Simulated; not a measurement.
PBE against CCSD(T) for BaCl. Each level is taken at its own relaxed geometries (where no basis is named, def2-TZVP with def2 ECPs; correlated levels with the program's default frozen cores; DFT functionals carry a dispersion term only where D3 is named).

The structure compared is the lowest at CCSD(T) among those that both levels reach and that pass the checks made (modes over 15 cm⁻¹, clear bonding, no singlet with degenerate open orbitals and, where defined, T1 under 0.022 for singlets or 0.03 for open shells and <S²> within 0.1 of the pure value). Its geometry at CCSD(T):

```xyz
2

Ba    -0.7880    -0.8030    -0.7553
Cl     0.7880     0.8030     0.7553
```
Charge 0, spin multiplicity 2.

```tsv
quantity	PBE	r2SCAN	B3LYP (VWN5)	PBE0	CCSD(T)	PBE − CCSD(T)
mean Cl–Ba bond of the doublet (Å)	2.674	2.690	2.702	2.673	2.710	-0.036
highest mode of the doublet (cm⁻¹)	278	279	272	281	274	+4
```

Open shells are unrestricted. CCSD(T) started from a stationary point reached with PBE0/def2-TZVP with def2 ECPs. Multiplicity 4 is left out (unconverged or unlike at the two levels, or too high above the lowest end found). The multiplicity alone is fixed; the levels may sit in different spatial states. 

CCSD(T) is a level with limits of its own, so these are differences from it and not errors. Differences are taken before rounding.
Like structures have the same bonds, angles within 12° and torsions within 30°; open shells and d-metal species must also agree within 0.045 Å and 12 % in the top mode, and such a diatomic may not be both longer by over 0.015 Å and stiffer by over 3 % at one level, to screen out the grossest mismatches of electronic state.
Spin–orbit coupling is left out, which matters for heavy atoms.
CCSD(T): Frozen orbitals beyond the core potentials: 5.
Bonds are judged by distance (1.2 times the sum of covalent radii, 1.32 for bridging hydrogen, 1.5 where pieces are held stiffly; atoms across a flat four-ring of two O, N, S or halogen bridges, and doubly bridged s-block atoms, are not joined).
